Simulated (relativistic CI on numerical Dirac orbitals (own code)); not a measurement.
**What each ingredient does to the levels of Md20+**

Base calculation: Dirac-Coulomb-Breit CI, separate exchange-only KLI orbitals for each configuration, QED by a radiative potential, unscaled Slater integrals.

Configurations in the expansion (outside the closed core [Xe] 4f14): 5d¹⁰5f6s², 5d¹⁰5f²6s, 5d¹⁰5f6s6p, 5d¹⁰6s²6p, 5d¹⁰6s6p², 5d¹⁰5f6s6d, 5d¹⁰6s²5g, 5d⁹5f²6s², 5d¹⁰6s²6d, 5d¹⁰5f²6d, 5d¹⁰5f6s6f, 5d¹⁰5f6p6d, 5d¹⁰5f²5g, 5d¹⁰6s²7s, 5d¹⁰5f6s6g, 5d¹⁰5f6s5g, 5d¹⁰5f5g6p, 5d¹⁰6s²6f, 5d¹⁰6s6p6f, 5d¹⁰6s6d², 5d¹⁰5f6s7s, 5d⁹5f6s²5g, 5d¹⁰6s²7p, 5d¹⁰5f³, 5d⁹5f⁴, 5d¹⁰5f6p², 5d¹⁰6p³, 5d¹⁰5g6p², 5d⁹5f²6p², 5d¹⁰5f²6p, 5d⁹5f³6p, 5d¹⁰6s6p6d, 5d¹⁰6p²6d, 5d¹⁰6p6d², 5d¹⁰6s5g6p, 5d¹⁰5g6p6d. Double excitations out of closed p, d and f shells are left out; levels of such configurations are missing from the list, as are those of other unlisted configurations, and high levels can miss mixing partners. Some configurations lack a partner that the ground configuration has and come out too high, among them 5d¹⁰6s²7s, 5d¹⁰6s²6f, 5d⁹5f6s²5g, 5d¹⁰6s²7p.

Variants: (1) QED terms removed. Shifts of the energy above 5d¹⁰5f6s² ²F°5/2, in cm⁻¹, for the lowest level and the first level of each name with at least 55 % of one term (blank where a level changes its place among those of its configuration and J or its character, or is not in the variant):

| Level | Base | Δ(1) |
| --- | --- | --- |
| 5d¹⁰5f6s² ²F°5/2 | 0.0 | 0.0 |
| 5d¹⁰5f6s² ²F°7/2 | 28236.3 | -108.0 |
| 5d¹⁰5f²6s ⁴H7/2 | 123780.7 | +3463.9 |
| 5d¹⁰6s²6p ²P°1/2 | 129697.2 | -1051.6 |
| 5d¹⁰5f²6s ⁴H9/2 | 130706.2 | +3455.8 |
| 5d¹⁰5f²6s ⁴F3/2 | 135962.9 | +3450.6 |
| 5d¹⁰5f²6s ⁴F5/2 | 141437.5 | +3443.4 |
| 5d¹⁰5f²6s ⁴H11/2 | 151577.7 | +3359.2 |
| 5d¹⁰5f²6s ⁴F7/2 | 156733.9 | +3360.7 |
| 5d¹⁰5f²6s ²H9/2 | 164024.6 | +3366.2 |
| 5d¹⁰5f²6s ⁴H13/2 | 168307.2 | +3309.4 |
| 5d¹⁰5f²6s ⁴P1/2 | 172750.7 | +3430.1 |
| 5d¹⁰5f²6s ⁴P3/2 | 181735.9 | +3366.6 |
| 5d¹⁰5f²6s ²H11/2 | 182311.0 | +3345.7 |
| 5d¹⁰5f²6s ²I13/2 | 197106.4 | +3316.8 |
| 5d¹⁰5f²6s ²F7/2 | 198693.7 | +3269.1 |
| 5d¹⁰5f²6s ²I11/2 | 201376.1 | +3287.9 |
| 5d¹⁰5f²6s ²P1/2 | 201522.4 | +3379.5 |
| 5d¹⁰5f²6s ²P3/2 | 220990.4 | +3280.1 |
| 5d¹⁰5f6s6p ⁴G5/2 | 241220.9 | +2533.8 |
| 5d¹⁰5f²6s ²S1/2 | 254390.9 | +3268.3 |
| 5d¹⁰5f³ ⁴I°9/2 | 283484.1 | +6968.2 |

At this charge transitions that keep the count of f electrons are usually good to a few per cent. Terms inside the open d or f shell come out 10 to 20 % too wide with unscaled integrals. Levels that differ in their count of f electrons can be misplaced by several ten thousand cm⁻¹, since the correlation energy of f electrons is missing or only estimated; rates across such gaps can be off by orders of magnitude.

Ionisation energy from one configuration of each of the two ions, the ground ones as tabulated or assumed: base 423.917 eV. The NIST ASD value (theoretical) is 438 ± 22 eV.

LS names give the leading component of a level, which can be under half, so a name can repeat, a term be missing and a line seem to break the LS rules.

Timing: of two timed runs behind this, the shorter took 11 s of wall time and the longer 13 s, on one thread of Arm Neoverse V1. The hosts were shared, so the times are rough.
